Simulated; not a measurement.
Consider the ligand exchange at the Si–C bond: `C=C[Si](O)(O)[SiH3]` + `O[SiH3]` → `O[Si](O)([SiH3])O[SiH3]` + `C=C`.

Computed with an electronic-structure code on PBE0-D4/def2-TZVP structures; ΔE is electronic, products minus reactants. CCSD(T)/CBS is the MP2 limit (def2-TZVPP, def2-QZVPP) plus CCSD(T) − MP2 in def2-TZVPP, frozen cores. This one scheme is used for every species. DFT in def2-TZVPP. One conformer a species, not always the lowest.

Problem. Is it downhill or uphill in electronic energy at CCSD(T)/CBS, and by how much? (An estimate is asked.)

Solution. The program gave: Downhill: ΔE = -30.8 kcal/mol.

Problem. What do these levels give: r2SCAN-D4, PBE0-D4, B2PLYP, PBE0, HF/def2-QZVPP, CCSD/CBS(def2)? (Estimate.)

Solution. The calculation gave: r2SCAN-D4 -30.3, PBE0-D4 -28.8, B2PLYP -31.0, PBE0 -28.6, HF/def2-QZVPP -36.0, CCSD/CBS(def2) -31.6 kcal/mol.

Largest T1 diagnostic among the species: 0.013.

In def2-TZVPP, CCSD(T) changes the Hartree–Fock value by +4.8 kcal/mol (the triples alone add +0.8 kcal/mol) and MP2 changes it by +5.2 kcal/mol. From PBE to PBE0 (25 % exact exchange), in def2-TZVPP and without D4, ΔE moves by −1.6 kcal/mol.

Wall times of runs on species here: PBE0-D4/def2-TZVP relaxation (4 runs), 2.9 to 66 s each. They ran on 2 threads of AMD EPYC 7R13 (where recorded), plus one NVIDIA H100 GPU for 2 of the runs. Some shared hosts and GPUs; development build.
